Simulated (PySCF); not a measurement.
# One change at a time: excitation energies

Method used: TDDFT PBE0/def2-SVPD, vertical, gas phase, core orbitals frozen in the response (PySCF). Geometries: PBE0-D3(BJ)/def2-SVP; one conformer of each isolated species. Triplets are in the Tamm–Dancoff approximation. Relativistic effects are left out although some hold elements past zinc.

Parent: Cu(NH3)Cl (`[NH3]->[Cu][Cl]`), with lowest singlet excitation energy 4.39 eV, LUMO energy -1.06 eV, HOMO–LUMO gap 5.60 eV, HOMO energy -6.65 eV, lowest triplet energy 3.96 eV, mean static polarisability 48.5 au. Its spectrum: 4.39 eV (f 0.008 summed over 2 states); 4.69 eV (f 0.013); 5.07 eV (f 0.000 summed over 2 states); 5.85 eV (f 0.000 summed over 3 states); 5.96 eV (f 0.055 summed over 2 states).

Shifts from the parent:

```
           change                 SMILES  Δ S1 (eV)  Δ LUMO (eV)  Δ gap (eV)  Δ HOMO (eV)  Δ T1 (eV)  Δ α (au)
anion: Cl to SeMe       C[Se][Cu]<-[NH3]      -1.35        +0.13       -1.66        +1.79      -1.02     +34.8
  anion: Cl to SH        [NH3]->[Cu][SH]      -0.84        +0.12       -1.07        +1.19      -0.53     +12.5
anion: Cl to SiH3      [NH3]->[Cu][SiH3]      -0.16        +0.24       -0.55        +0.78      -0.12     +27.2
 anion: Cl to OMe        C[O][Cu]<-[NH3]      -1.05        +0.19       -1.18        +1.37      -0.79      +6.5
  anion: Cl to Ph  [NH3]->[Cu][c]1ccccc1      -0.40        +0.25       -0.72        +0.97      -0.45     +60.7
   anion: Cl to F         [NH3]->[Cu][F]      -0.08        +0.12       -0.22        +0.34      -0.51     -14.8
  anion: Cl to Br        [NH3]->[Cu][Br]      -0.14        -0.02       -0.27        +0.24      +0.06      +9.2
  anion: Cl to CN       N#[C][Cu]<-[NH3]      +0.53        -0.14       +0.34        -0.48      +0.39      -0.6
```

**Question.** Predict the same shifts for this change: anion: Cl to H (`[H][Cu]<-[NH3]`).

**Answer.** Δ lowest singlet excitation energy -0.32 eV, Δ LUMO energy +0.47 eV, Δ HOMO–LUMO gap -0.64 eV, Δ HOMO energy +1.11 eV, Δ lowest triplet energy -0.44 eV, Δ mean static polarisability -2.6 au. Spectrum: 4.06 eV (f 0.059); 4.75 eV (f 0.000 summed over 2 states); 4.84 eV (f 0.050 summed over 2 states); 4.99 eV (f 0.379 summed over 2 states); 5.57 eV (f 0.000 summed over 2 states). S1 falls most with anion: Cl to SeMe (-1.35 eV), and it rises most with anion: Cl to CN (+0.53 eV). S1 is simply the lowest singlet of each species and needn't be the same kind of state throughout. Over these 9 changes the shifts of S1 and of the HOMO–LUMO gap correlate with r = 0.99.

Lowest levels of each derivative:
- `C[Se][Cu]<-[NH3]`: 3.04 eV (f 0.008); 3.77 eV (f 0.000); 4.09 eV (f 0.054)
- `[NH3]->[Cu][SH]`: 3.55 eV (f 0.010); 4.44 eV (f 0.043); 4.66 eV (f 0.000)
- `[NH3]->[Cu][SiH3]`: 4.23 eV (f 0.142); 4.99 eV (f 0.244 summed over 2 states); 5.12 eV (f 0.003 summed over 2 states)
- `C[O][Cu]<-[NH3]`: 3.34 eV (f 0.001); 3.69 eV (f 0.036); 4.62 eV (f 0.001 summed over 2 states)
- `[NH3]->[Cu][c]1ccccc1`: 3.99 eV (f 0.109); 4.24 eV (f 0.002); 4.78 eV (f 0.000)
- `[NH3]->[Cu][F]`: 4.31 eV (f 0.002 summed over 2 states); 4.39 eV (f 0.005); 4.87 eV (f 0.000 summed over 2 states)
- `[NH3]->[Cu][Br]`: 4.25 eV (f 0.013 summed over 2 states); 4.71 eV (f 0.019); 5.07 eV (f 0.000 summed over 2 states)
- `[H][Cu]<-[NH3]`: 4.06 eV (f 0.059); 4.75 eV (f 0.000 summed over 2 states); 4.84 eV (f 0.050 summed over 2 states)
- `N#[C][Cu]<-[NH3]`: 4.92 eV (f 0.024); 5.18 eV (f 0.000 summed over 2 states); 5.52 eV (f 0.000 summed over 2 states)

Cost: 10 timed runs behind this (TDDFT PBE0/def2-SVPD; inputs of 6 to 16 atoms) needed 4.4 s to 3 min of wall time each (median 14 s), on one thread of Intel Xeon 6975P-C or Intel Xeon at 2.5 GHz (where recorded). Some hosts were shared, so the times are rough.
